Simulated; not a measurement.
B₂Cl₃, charge +1, quintet, geometry from GFN2-xTB of the parent state (a state made from the parent by changing its charge; the spin is typed, not shown lowest); MP2/cc-pVDZ.

Input for the program:
Input:
```yaml
crystal:
  periodic: [false, false, false]
  atoms:
    - {symbol: Cl, position_ang: [2.49847408, -0.10345395, -0.02546910]}
    - {symbol: B, position_ang: [0.96574237, -0.36792660, -0.02108770]}
    - {symbol: B, position_ang: [-0.64549359, -0.30433388, -0.00477006]}
    - {symbol: Cl, position_ang: [-0.54010773, 1.47254949, 0.05522401]}
    - {symbol: Cl, position_ang: [-2.05255717, -1.17137187, -0.02214968]}
basis:
  gaussian:
    orbitals: cc-pVDZ
total_charge: 1
magnetization: {spin_polarized: true, initial_magnetization: 4}
correlation: {method: mp2}
```

Output, abridged:

```
Functional definition: HF
848 factors; integrals over basis functions are off by at most 9.4e-4 eV
mean field evaluation 1: about -38835.4723 eV, gradient 1.6e1 eV
mean field evaluation 2: about -38835.7832 eV, gradient 1.5e1 eV
mean field evaluation 4: about -38838.4910 eV, gradient 3.4e0 eV
mean field evaluation 8: about -38838.8000 eV, gradient 4.2e-1 eV
mean field evaluation 16: about -38838.8125 eV, gradient 6.3e-3 eV
mean field evaluation 32: about -38838.6685 eV, gradient 6.6e-2 eV
mean field evaluation 64: about -38837.2288 eV, gradient 1.4e0 eV
mean field evaluation 96: about -38838.2322 eV, gradient 1.5e0 eV
mean field evaluation 128: about -38838.6245 eV, gradient 4.7e-6 eV
mean field evaluation 160: about -38838.4136 eV, gradient 6.4e-1 eV
mean field evaluation 192: about -38837.7067 eV, gradient 9.2e0 eV
mean field evaluation 224: about -38838.6686 eV, gradient 3.4e-4 eV
mean field evaluation 256: about -38838.5453 eV, gradient 1.2e0 eV
mean field evaluation 288: about -38838.8125 eV, gradient 3.4e-3 eV
mean field -38838.90525593 eV, -1427.3034421999 hartree, gradient 2.2e-6 eV, S^2 6.029775; 18 other end points of the search recorded, 0 dependent functions left out
17 core orbitals not correlated
reference -38838.90525593 eV, -1427.3034421999 hartree; 15, 11 occupied and 50, 54 virtual orbitals, 848 factors
second order -13.76365473 eV of doubles, -0.00000000 eV of singles
Total energy: -38852.66891066 eV, -1427.8092471820 hartree
```
